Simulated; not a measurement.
Reaction (substitution at a C–C bond): `FCCCF` + `NC[SiH3]` → `FCNC[SiH3]` + `CCF`

Program: an electronic-structure code. Geometries: PBE0-D4/def2-TZVP. ΔE: electronic, gas phase. CCSD(T)/CBS adds triple-zeta CCSD(T) − MP2 to the extrapolated MP2 energy (def2 sets, frozen cores). Functionals use def2-TZVPP. Each species was taken in one conformer, which may not be the lowest.

```json
{"level": "LDA (SPW92)", "ΔE (kJ/mol)": "-16.9"}
{"level": "r2SCANh-D4", "ΔE (kJ/mol)": "-12.7"}
{"level": "CAM-B3LYP-D4", "ΔE (kJ/mol)": "-13.4"}
{"level": "ωB97M-V", "ΔE (kJ/mol)": "-10.0"}
{"level": "CAM-B3LYP", "ΔE (kJ/mol)": "-13.2"}
{"level": "RPA@PBE/def2-TZVPP", "ΔE (kJ/mol)": "-7.8"}
{"level": "HF/def2-SVP", "ΔE (kJ/mol)": "-14.3"}
{"level": "SCS-MP2/def2-QZVPP", "ΔE (kJ/mol)": "-8.7"}
```

Task: What does CCSD(T)/CBS give? (An estimate is asked.)

Result: The calculation gave: -7.9 kJ/mol. The listed levels differ from it by -9.0, -4.8, -5.5, -2.1, -5.3, 0.1, -6.4, -0.8 kJ/mol.

Task: What do rigid-rotor, harmonic-oscillator terms from PBE0-D4/def2-TZVP frequencies (298.15 K, 1 bar) make of the CCSD(T)/CBS value? (Best estimate.)

Result: Computed: ΔZPE = -1.1 kJ/mol, ΔH = -8.8 kJ/mol, ΔS = 7 J/(mol·K), ΔG = -10.8 kJ/mol.

Largest T1 diagnostic among the species: 0.011.

Leaving LDA and LC-ωPBE aside and taking each functional with its dispersion term where it has one, the values, not all of them listed here, spread over 6.2 kJ/mol, from BLYP-D4 to B97M-V. At CCSD(T), def2-SVP lies −5.4 kJ/mol from the extrapolated value and def2-TZVPP −1.0 kJ/mol. From BLYP to BHLYP (50 % exact exchange), in def2-TZVPP and without D4, ΔE moves by +4.9 kJ/mol.

CCSD(T)/CBS has its own doubt, a few kJ/mol and more with outer-core shells, so smaller differences from it don't rank the levels.

Wall-clock times of runs on species here (8 to 13 atoms): BLYP-D4/def2-TZVPP single point (4 runs), 1.3 to 6 s each; LC-wPBE/def2-TZVPP single point (3 runs), 2 to 7.5 s each; r2SCANh-D4/def2-TZVPP single point (4 runs), 2.7 to 10 s each; B97M-V/def2-TZVPP single point (4 runs), 5.5 to 17 s each; MP2/def2-QZVPP single point (4 runs), 10 to 24 s each; PBE0-D4/def2-TZVP vibrational analysis (4 runs), 30 s to 6.8 min each. They ran on 2 to 4 threads of Arm Neoverse V1 or Arm Neoverse V2 (where recorded). Some hosts were shared, and the program was a development build.
